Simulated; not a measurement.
Reactions of `[SiH3][SiH2]CS`.

Computed with an electronic-structure code on PBE0-D4/def2-TZVP structures; ΔE is electronic, products minus reactants. CBS: MP2 limit from def2 TZ/QZ plus the TZ coupled-cluster correction, frozen cores. This one scheme is used for every species, atoms too. Functionals use def2-TZVPP. Open shells (•) are unrestricted, without spin–orbit coupling. Spin–orbit coupling would lower the free atoms: a little for C, S, Si. Elements past krypton have def2 core potentials. Bonds to Cd, Ge, Sb are less sure, by a few kJ/mol each and by 10 to 20 or more in all where they break to atoms, as the def2 sets lack core-valence functions. Scalar relativity is left out up to krypton. One conformer a species, not always the lowest.

| reaction | CCSD(T)/CBS(def2) (eV) |
| --- | --- |
| `[SiH3][SiH2]CS` → `[SiH3]CS` + `[SiH2]` | ? |
| `[SiH3][SiH2]CS` + `N=[C](O)[Al]([NH2])[NH2]` → `[NH2][Al]([NH2])[SiH2][SiH3]` + `N=C(O)CS` | -0.18 |
| `[SiH3][SiH2]CS` + `C=C[NH][GeH3]` → `[SiH3][SiH2][NH][GeH3]` + `C=CCS` | -0.68 |
| `[SiH3][SiH2]CS` + `NCF` → `FCN[SiH2][SiH3]` + CH₃SH | -0.43 |
| `[SiH3][SiH2]CS` + CH₃OH → `CO[SiH2]CS` + SiH₄ | ? |
| `[SiH3][SiH2]CS` + `C[S][SbH2]` → `SC[SiH2][SbH2]` + `CS[SiH3]` | -0.54 |
| `[SiH3][SiH2]CS` + `[OH][Cd][O][SiH3]` → `[SiH3][O][Cd][O][SiH3]` + `[SiH3]CS` | -1.07 |
| `[SiH3][SiH2]CS` + `N[SiH2]F` → `F[SiH2]N[SiH2][SiH3]` + CH₃SH | -0.55 |
| `[SiH3][SiH2]CS` → C• + 8 H• + S• + 2 Si• | 38.84 |
| `[SiH3][SiH2]CS` + `BN(C)C` → `BN(C)[SiH2][SiH3]` + `CCS` | ? |

(1) Fill in the missing values. (An estimate is asked.)

Largest T1 diagnostic: 0.016, for `[OH][Cd][O][SiH3]`.

## Answers

(1) The program gave: `[SiH3][SiH2]CS` → `[SiH3]CS` + `[SiH2]`: +2.45 eV; `[SiH3][SiH2]CS` + CH₃OH → `CO[SiH2]CS` + SiH₄: -1.01 eV; `[SiH3][SiH2]CS` + `BN(C)C` → `BN(C)[SiH2][SiH3]` + `CCS`: -0.68 eV.

Wall times of runs on species here (3 to 15 atoms): PBE0-D4/def2-TZVPP single point (25 runs), 0.25 to 6 s each on 2 to 4 threads, plus one NVIDIA H100 GPU for one of the runs; PBE0-D4/def2-TZVP vibrational analysis (20 runs), 0.9 s to 5 min each on 2 to 4 threads, plus one NVIDIA H100 GPU for one of the runs. They ran on various AMD EPYC, Arm Neoverse and Intel Xeon processors (where recorded). Some hosts and some GPUs were shared, so the times are rough. The program was a development build.
